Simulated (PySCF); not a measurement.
Isomers of C2H8Si2. Gas-phase values, no solvent. One relaxed conformer stands for each flexible species; it need not be the lowest. Strings in code marks are SMILES.

B3LYP has the VWN-RPA correlation part, as in Gaussian. 

A: `C[Si]([SiH3])=C`
B: `[SiH3]/C=C\[SiH3]`
C: `C/[SiH]=[SiH]/C`
D: `[SiH3][C@@H]1C[SiH2]1`
E: `C/[SiH]=C\[SiH3]`
F: `C1C[SiH2][SiH2]1`

Question: Put the candidates in order of dipole moment, lowest first, for PySCF with B3LYP-D3(BJ)/def2-TZVP.

Answer: C (0.00 D), F (0.62 D), B (0.80 D), D (1.04 D), A (1.43 D), E (2.44 D)
